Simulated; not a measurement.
Spin states of [bromine monochloride]+, started from a rough parent molecule geometry. Each multiplicity (2, 4) was relaxed separately from this start (or a copy with other small noise):

```xyz
2

Cl     1.0928     0.0217    -0.0128
Br    -1.0928    -0.0217     0.0128
```

Charge 1. Energies are electronic, without zero-point terms. Only these multiplicities were tried. The multiplicity alone is fixed; the spatial state is the one that the search reached.

**Question.** What spin state does PBE/def2-TZVP (unrestricted) prefer here?

**Answer.** Doublet < quartet. The doublet lies lowest; the quartet follows 37.4 kcal/mol above it.

| state | ΔE (kcal/mol) | <S²> | point group | bonding | Hessian |
|---|---|---|---|---|---|
| doublet | 0.0 | 0.75 | C∞v | same bonds | minimum |
| quartet | 37.4 | 3.75 | C∞v | same bonds | minimum |

- doublet: Bonds (Å): Cl1–Br2 2.072.
- quartet: Bond lengths (Å): Cl1–Br2 2.442.
